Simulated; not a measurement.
Total energies of Ti₄C₄ (the lowest singlet isomer of a short search) from the program at PBE-D4/def2-TZVP, gas phase (1 Eh = 27.2114 eV = 2625.5 kJ/mol). The reference geometry is relaxed at PBE0-D4/def2-SVP.

```xyz
8

Ti   -0.9504   -0.9503    1.9220
Ti    0.5692   -1.2007   -0.1326
Ti    0.7942    1.3672    0.5630
Ti   -0.9023    0.3414   -1.4614
C     1.9989    0.2436   -0.3466
C     0.9919    0.4946   -1.2873
C    -0.9407    0.4729    0.5962
C    -1.5608   -0.7687    0.1467
```

```
            state                     geometry  energy (Eh)
 charge 0 singlet                    reference  -3549.14949
 charge 1 doublet                    reference  -3548.96232
charge -1 doublet                    reference  -3549.18568
 charge 0 triplet  relaxed at PBE0-D4/def2-SVP  -3549.15267
```

(1) Work out the vertical ionisation energy to the doublet.

(2) Work out the vertical electron affinity, to the doublet.

(3) Give the fundamental gap IE − EA, the Mulliken electronegativity (IE + EA)/2 and the hardness (IE − EA)/2.

(4) Which of the charge 0 states is lowest, and how far above it are the others?

(1) E(charge 1 doublet) − E(charge 0 singlet) = -3548.96232 − (-3549.14949) = 0.18717 Eh = 5.09 eV. For comparison, −ε of the highest occupied level is 3.08 eV at this level, 2.01 eV less.

(2) E(charge 0 singlet) − E(charge -1 doublet) = -3549.14949 − (-3549.18568) = 0.03619 Eh = 0.98 eV. The basis lacks diffuse functions, which makes affinities too small.

(3) From the values in Eh: IE − EA = 0.18717 − 0.03619 = 0.15098 Eh = 4.11 eV; (IE + EA)/2 = 3.04 eV; (IE − EA)/2 = 2.05 eV. The HOMO–LUMO gap of the same run is 0.36 eV, 3.75 eV smaller than the fundamental gap.

(4) The triplet, but by less than the method's error, so the order isn't settled. singlet: -3549.14949 − (-3549.15267) = 0.00318 Eh = 8.3 kJ/mol.

The restricted singlet is unstable towards broken spin symmetry in Hartree–Fock (as tested in another run); at PBE-D4/def2-TZVP this wasn't settled. At PBE-D4/def2-TZVP the charge 1 doublet is spin-contaminated (final ⟨S²⟩ up to 0.86, 0.75 for a pure state). At PBE-D4/def2-TZVP the charge -1 doublet is spin-contaminated (final ⟨S²⟩ up to 1.03, 0.75 for a pure state). At PBE-D4/def2-TZVP the highest occupied level of the charge -1 doublet lies above zero (up to 0.65 eV). By energy differences its removal costs 0.98 eV (vertical, to the charge 0 singlet, at PBE-D4/def2-TZVP), but a triplet of that charge lies lower, at 0.90 eV.   The quintet lies 0.10 eV above the singlet at this level but is left out (at the level of its geometry, ⟨S²⟩ 6.42, where a pure state has 6.00).

The structure comes from a short search, and lower isomers may exist.

Cost: 4 timed runs behind this (PBE-D4/def2-TZVP single point; inputs of 8 atoms) took 12 to 88 s of wall time each, on 4 threads of Arm Neoverse V1. Launch command: `dft run in.yaml --threads 4 --pin off --events-out ev --progress --plain --max-ram 6963MiB`. The hosts were shared, so the times are rough. The program was a development build.
